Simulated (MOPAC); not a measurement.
Job for MOPAC: PM7 on BClH2 (SMILES BCl), a point of a bond scan (R = 2.613 Å).

```
PM7 1SCF PRECISE CHARGE=0 THREADS=1
BClH2

B     -0.01674942 1    -0.39900588 1    -1.11834023 1
H     -1.06560248 1    -0.49000130 1    -1.66306445 1
H      1.01635248 1    -0.68323555 1    -1.62530308 1
Cl     0.02010975 1     0.47905584 1     1.34270559 1
```

Program output:

```
*******************************************************************************
 **                                                                           **
 **                              MOPAC v23.2.5                                **
 **                                                                           **
 *******************************************************************************
 ** MOPAC's Digital Object Identifier: https://doi.org/10.5281/zenodo.6511958 **
 **                                                                           **
 ** Please cite the open-source release paper for use of this MOPAC version:  **
 ** J. E. Moussa and J. J. P. Stewart (2026)                                  **
 ** MOPAC: An open-source semiempirical molecular orbital program             **
 ** J. Open Source Softw., 11(119), 8025, https://doi.org/10.21105/joss.08025 **
 *******************************************************************************

                              PM7 CALCULATION RESULTS

 *******************************************************************************
 *  PM7        - The PM7 Hamiltonian to be used
 *
 *
 *
 *                 CHARGE ON SYSTEM = 0
 *
 *
 *
 *  PRECISE    - TIGHTER CRITERIA TO BE USED
 *  1SCF       - DO 1 SCF AND THEN STOP
 *  THREADS=1  - MULTI-THREADING NOT USED
 *  T=         - A TIME OF 172800.0 SECONDS REQUESTED
 *  DUMP=N     - RESTART FILE WRITTEN EVERY 7200.0 SECONDS REQUESTED
 *******************************************************************************
PM7 1SCF PRECISE CHARGE=0 THREADS=1
 BClH2

   ATOM   CHEMICAL          X               Y               Z
  NUMBER   SYMBOL      (ANGSTROMS)     (ANGSTROMS)     (ANGSTROMS)

     1       B         -0.01674942  *  -0.39900588  *  -1.11834023  *
     2       H         -1.06560248  *  -0.49000130  *  -1.66306445  *
     3       H          1.01635248  *  -0.68323555  *  -1.62530308  *
     4      Cl          0.02010975  *   0.47905584  *   1.34270559  *



          CARTESIAN COORDINATES

    NO.       ATOM           X           Y           Z

     1         B         -0.0167     -0.3990     -1.1183
     2         H         -1.0656     -0.4900     -1.6631
     3         H          1.0164     -0.6832     -1.6253
     4        Cl          0.0201      0.4791      1.3427

 General Reference for PM7:
 "Optimization of Parameters for Semiempirical Methods VI: More Modifications to the
 NDDO Approximations and Re-optimization of Parameters", J. J. P. Stewart, J. Mol. Mod., 1:32, 19 (2013)
 https://link.springer.com/article/10.1007/s00894-012-1667-x

           Empirical Formula: H2 B Cl  =     4 atoms



      MOLECULAR POINT GROUP   :   C2v


      RHF CALCULATION, NO. OF DOUBLY OCCUPIED LEVELS = 6


 -------------------------------------------------------------------------------
 PM7 1SCF PRECISE CHARGE=0 THREADS=1
 BClH2



     1SCF WAS SPECIFIED, SO BFGS WAS NOT USED
     SCF FIELD WAS ACHIEVED


                              PM7 CALCULATION
                                                       MOPAC v23.2.5 Linux




          FINAL HEAT OF FORMATION =         50.70589 KCAL/MOL =     212.15343 KJ/MOL


          COSMO AREA              =         87.65 SQUARE ANGSTROMS
          COSMO VOLUME            =         68.89 CUBIC ANGSTROMS

          IONIZATION POTENTIAL    =          9.805606 EV
          HOMO LUMO ENERGIES (EV) =         -9.806 -1.799
          NO. OF FILLED LEVELS    =          6
          MOLECULAR WEIGHT        =         48.2788         POINT GROUP:  C2v

          MOLECULAR DIMENSIONS (Angstroms)

            Atom       Atom       Distance
           Cl     4    H     2     3.33954
            H     3    H     2     1.98609
            B     1   Cl     4     0.00000


          SCF CALCULATIONS        =          1





   ATOM   CHEMICAL          X               Y               Z
  NUMBER   SYMBOL      (ANGSTROMS)     (ANGSTROMS)     (ANGSTROMS)

     1       B         -0.01674942  *  -0.39900588  *  -1.11834023  *
     2       H         -1.06560248  *  -0.49000130  *  -1.66306445  *
     3       H          1.01635248  *  -0.68323555  *  -1.62530308  *
     4      Cl          0.02010975  *   0.47905584  *   1.34270559  *

                             CARTESIAN COORDINATES

   1    B       -0.016749420    -0.399005880    -1.118340230
   2    H       -1.065602480    -0.490001300    -1.663064450
   3    H        1.016352480    -0.683235550    -1.625303080
   4   Cl        0.020109750     0.479055840     1.342705590


           Empirical Formula: H2 B Cl  =     4 atoms



      MOLECULAR POINT GROUP   :   C2v


                  EIGENVALUES
 -23.78825 -17.20020 -13.72890 -10.12394  -9.82594  -9.80561  -1.79932  -1.53586
   2.51823   3.15338  75.43799  75.63979  75.67350  76.35877  76.35920


              NET ATOMIC CHARGES AND DIPOLE CONTRIBUTIONS

  ATOM NO.   TYPE          CHARGE      No. of ELECS.   s-Pop       p-Pop       d-Pop
    1          B           0.555816        2.4442     0.93187     1.51231
    2          H           0.056573        0.9434     0.94343
    3          H           0.056573        0.9434     0.94343
    4         Cl          -0.668962        7.6690     1.99856     5.66974     0.00066
 DIPOLE           X         Y         Z       TOTAL
 POINT-CHG.    -0.123    -2.923    -8.194     8.700
 HYBRID         0.016     0.392     1.100     1.168
 SUM           -0.106    -2.531    -7.094     7.533


          ATOMIC ORBITAL ELECTRON POPULATIONS

     Atom    s        px        py        pz      x^2-y^2     xz        z^2       yz        xy
    1  B   0.93187   1.07741   0.06326   0.37165
    2  H   0.94343
    3  H   0.94343
    4 Cl   1.99856   1.99946   1.95677   1.71350   0.00001   0.00009   0.00037   0.00019   0.00001

 **********************
 *                    *
 * JOB ENDED NORMALLY *
 *                    *
 **********************




 == MOPAC DONE ==
```

The run finished.

Cost: very roughly 0.03 core-seconds.
